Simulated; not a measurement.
Reaction (ligand exchange at the Si–C bond): `C=C(F)[SiH3]` + `O[SiH2][AlH2]` → `[AlH2][SiH2]O[SiH3]` + `C=CF`

Gas-phase electronic energies from the program, PBE0-D4/def2-TZVP geometries. CCSD(T)/CBS adds triple-zeta CCSD(T) − MP2 to the extrapolated MP2 energy (def2 sets, frozen cores). Each species was taken in one conformer, which may not be the lowest.

`C=C(F)[SiH3]`:

Z-matrix (Å, degrees):
```
Si
C 1 1.877
H 1 1.485 2 109.8
H 1 1.485 2 109.8 3 119.7
H 1 1.483 2 107.6 3 -120.1
F 2 1.354 1 114.2 3 -59.8
C 2 1.323 1 126.7 3 120.2
H 7 1.084 2 121.6 1 180.0
H 7 1.082 2 119.7 1 -0.0
```

`O[SiH2][AlH2]`:

Cartesian coordinates in Å:
```
O -1.181 -0.598 -1.306
Si -0.459 -0.583 0.189
Al 1.239 1.196 0.242
H -1.866 -1.253 -1.452
H -1.484 -0.386 1.264
H 0.149 -1.919 0.490
H 2.062 1.419 1.585
H 1.541 2.124 -1.011
```

`[AlH2][SiH2]O[SiH3]`:

```xyz
11

Al    0.389    0.201   -2.765
Si   -0.670   -0.332   -0.606
O     0.294    0.125    0.651
Si    0.358    0.169    2.285
H     1.823    0.879   -2.848
H    -0.387   -0.146   -4.109
H    -1.998    0.344   -0.469
H    -0.959   -1.796   -0.489
H     1.622    0.837    2.682
H     0.328   -1.210    2.841
H    -0.799    0.931    2.827
```

`C=CF`:

Z-matrix (Å, degrees):
```
C
C 1 1.316
H 1 1.081 2 119.2
H 1 1.082 2 121.6 3 -180.0
F 2 1.336 1 122.3 3 180.0
H 2 1.084 1 125.7 3 0.0
```

```json
{"species": "`C=C(F)[SiH3]`", "HF/def2-QZVPP energy (Eh)": "-467.08545"}
{"species": "`O[SiH2][AlH2]`", "HF/def2-QZVPP energy (Eh)": "-608.71894"}
{"species": "`[AlH2][SiH2]O[SiH3]`", "HF/def2-QZVPP energy (Eh)": "-898.88417"}
{"species": "`C=CF`", "HF/def2-QZVPP energy (Eh)": "-176.97068"}
```

(1) Work out ΔE.

Largest T1 diagnostic among the species: 0.013.

## Answers

(1) ΔE = (-898.88417) + (-176.97068) − (-467.08545) − (-608.71894) = -0.05046 Eh = -132.5 kJ/mol. CCSD(T)/CBS gives -108.9 kJ/mol.

From PBE to PBE0 (25 % exact exchange), in def2-TZVPP and without D4, ΔE moves by −7.6 kJ/mol. In def2-TZVPP, CCSD(T) changes the Hartree–Fock value by +20.5 kJ/mol (the triples alone add +3.4 kJ/mol) and MP2 changes it by +18.5 kJ/mol.

Wall times of runs on species here (6 to 11 atoms): PBE0-D4/def2-TZVPP single point (4 runs), 1.1 to 4 s each on 2 to 4 threads; MP2/def2-QZVPP single point (4 runs), 5.5 to 21 s each on 2 to 4 threads; PBE0-D4/def2-TZVP relaxation (4 runs), 8 to 29 s each on 2 to 4 threads; CCSD(T)/def2-TZVPP single point (4 runs), 9 to 80 s each on 2 to 4 threads; PBE0-D4/def2-TZVP vibrational analysis (3 runs), 30 s to 1.9 min each on 2 threads. They ran on various Arm Neoverse processors (where recorded). Some hosts were shared, and the program was a development build.
